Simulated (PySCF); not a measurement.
C3H12Si3, SMILES [SiH3]C[C@H]1C[SiH2][SiH2]1. Heavy atoms are numbered as in [SiH3:1][CH2:2][C@H:3]1[CH2:4][SiH2:5][SiH2:6]1. Hydrogens are named by the atom that carries them.

Geometry optimised at PBE-D3(BJ)/def2-SVP. The structure was generated by enumeration; whether it is a known compound was not checked. The values are those of a single conformer.

These are PBE/def2-TZVP run with PySCF values and carry that method's errors.

Atomic charges (e), one atom of each kind:

```
atom          IAO  meta-Löwdin
----------  -----  -----------
Si1 (SiH3)   0.54          [?]
C2 (CH2)    -0.52        -0.42
C3 (CH)     -0.33          [?]
C4 (CH2)    -0.52          [?]
Si5 (SiH2)   0.40         0.31
Si6 (SiH2)   0.39         0.30
H on Si1    -0.11          [?]
H on C2      0.15          [?]
H on C3      0.14          [?]
H on C4      0.14         0.12
H on Si5    -0.09        -0.06
H on Si6    -0.09        -0.07
```

Q: Complete the blanks. (Estimate from the structure and the level; the computed values follow.)

A: 
- Si1 (SiH3), meta-Löwdin: 0.41
- C3 (CH), meta-Löwdin: -0.25
- C4 (CH2), meta-Löwdin: -0.42
- H on Si1, meta-Löwdin: -0.08
- H on C2, meta-Löwdin: 0.12
- H on C3, meta-Löwdin: 0.11

Computed Mayer and Wiberg (Löwdin basis) orders of the bonds:
```tsv
bond	Mayer	Wiberg
Si1–C2	1.00	1.17
C2–C3	0.98	1.24
C3–C4	0.96	1.17
C4–Si5	0.97	1.11
C3–Si6	0.96	1.03
Si5–Si6	0.98	1.08
```
